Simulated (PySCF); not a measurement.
C4H16Ga2N2, neutral, multiplicity 1. Atoms are numbered in the order given.

```xyz
24

Ga     1.4752     0.0000     0.0003
Ga    -1.4752     0.0000     0.0003
N      0.0000     1.3893     0.0038
H      0.0000     2.0006    -0.8118
H      0.0000     1.9965     0.8226
C      2.3624     0.0000     1.7665
H      3.0031    -0.8869     1.8953
H      1.6238     0.0000     2.5847
H      3.0031     0.8869     1.8953
C      2.3514     0.0000    -1.7713
H      2.9913    -0.8869    -1.9042
H      2.9913     0.8869    -1.9042
H      1.6076     0.0000    -2.5849
N      0.0000    -1.3893     0.0038
H      0.0000    -2.0006    -0.8118
H      0.0000    -1.9965     0.8226
C     -2.3624     0.0000     1.7665
H     -3.0031    -0.8869     1.8953
H     -3.0031     0.8869     1.8953
H     -1.6238     0.0000     2.5847
C     -2.3514     0.0000    -1.7713
H     -2.9913    -0.8869    -1.9042
H     -1.6076     0.0000    -2.5849
H     -2.9913     0.8869    -1.9042
```

Geometry optimised at PBE0-D3(BJ)/def2-SVP. The isomer is the one that the SMILES or the coordinates give; other isomers of the formula were not compared. Other conformers were not sampled.

Computed with PBE/def2-SVP (PySCF).

ESP charges are fitted to the potential on shells at 1.4 to 2.0 van der Waals radii. Atomic charges (e):

| atom | ESP fit | meta-Löwdin | IAO | Löwdin |
|---|---|---|---|---|
| Ga1 | 0.74 | 0.53 | 0.75 | 0.14 |
| Ga2 | 0.74 | 0.53 | 0.75 | 0.14 |
| N3 | -0.85 | -0.53 | -0.68 | -0.04 |
| H4 | 0.32 | 0.21 | 0.25 | 0.09 |
| H5 | 0.32 | 0.21 | 0.25 | 0.09 |
| C6 | -0.67 | -0.52 | -0.70 | -0.25 |
| H7 | 0.13 | 0.10 | 0.14 | 0.04 |
| H8 | 0.15 | 0.10 | 0.13 | 0.04 |
| H9 | 0.13 | 0.10 | 0.14 | 0.04 |
| C10 | -0.67 | -0.52 | -0.70 | -0.25 |
| H11 | 0.13 | 0.10 | 0.14 | 0.04 |
| H12 | 0.13 | 0.10 | 0.14 | 0.04 |
| H13 | 0.15 | 0.10 | 0.13 | 0.04 |
| N14 | -0.85 | -0.53 | -0.68 | -0.04 |
| H15 | 0.32 | 0.21 | 0.25 | 0.09 |
| H16 | 0.32 | 0.21 | 0.25 | 0.09 |
| C17 | -0.67 | -0.52 | -0.70 | -0.25 |
| H18 | 0.13 | 0.10 | 0.14 | 0.04 |
| H19 | 0.13 | 0.10 | 0.14 | 0.04 |
| H20 | 0.15 | 0.10 | 0.13 | 0.04 |
| C21 | -0.67 | -0.52 | -0.70 | -0.25 |
| H22 | 0.13 | 0.10 | 0.14 | 0.04 |
| H23 | 0.15 | 0.10 | 0.13 | 0.04 |
| H24 | 0.13 | 0.10 | 0.14 | 0.04 |
